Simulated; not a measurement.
System: dimethoxysilane, C2H8O2Si (charge 0, singlet). 
Coordinates optimised at B3LYP-D3(BJ)/def2-TZVP:
```
Si
O 1 1.6403
C 2 1.4200 1 124.13
H 3 1.0897 2 108.15 1 -167.88
H 3 1.0933 4 108.86 2 120.72
H 3 1.0947 4 108.70 5 118.18
O 1 1.6403 2 113.34 3 -65.59
C 7 1.4200 1 124.13 2 -65.59
H 8 1.0897 7 108.15 1 -167.88
H 8 1.0933 9 108.86 7 120.72
H 8 1.0947 9 108.70 10 118.18
H 1 1.4775 2 104.41 3 173.99
H 1 1.4775 12 113.73 2 120.65
```

Quantity: vertical triplet-singlet gap (E(triplet) - E(singlet); each state is the SCF solution reached for its spin; for the triplet T1 is 0.061), in kJ/mol. Correlated levels leave the core frozen unless marked. Open shells are spin-unrestricted. No spin-orbit coupling. Non-relativistic. 

| level | program | vertical triplet-singlet gap (kJ/mol) |
|---|---|---|
| HF/aug-cc-pV(D+d)Z | unnamed code | 681.3 |
| HF/aug-cc-pV(T+d)Z | unnamed code | 679.0 |
| SVWN5/def2-TZVPD | unnamed code | 615.8 |
| PBE/def2-TZVPD | unnamed code | 622.7 |
| B3LYP/def2-TZVPD | unnamed code | 684.0 |
| PBE0/def2-TZVPD | unnamed code | 691.6 |
| CAM-B3LYP/def2-TZVPD | unnamed code | 733.1 |
| wB97M-V/def2-TZVPD | unnamed code | 749.0 |
| wB97X-V/def2-TZVPD | unnamed code | 761.3 |
| B2PLYP/def2-TZVPD | unnamed code | 737.2 |
| MP2/aug-cc-pV(D+d)Z | unnamed code | 792.8 |
| RI-MP2/aug-cc-pV(T+d)Z | unnamed code | 805.6 |
| CCSD/aug-cc-pV(D+d)Z | unnamed code | 739.5 |
| CCSD(T)/aug-cc-pV(D+d)Z | unnamed code | 733.8 |
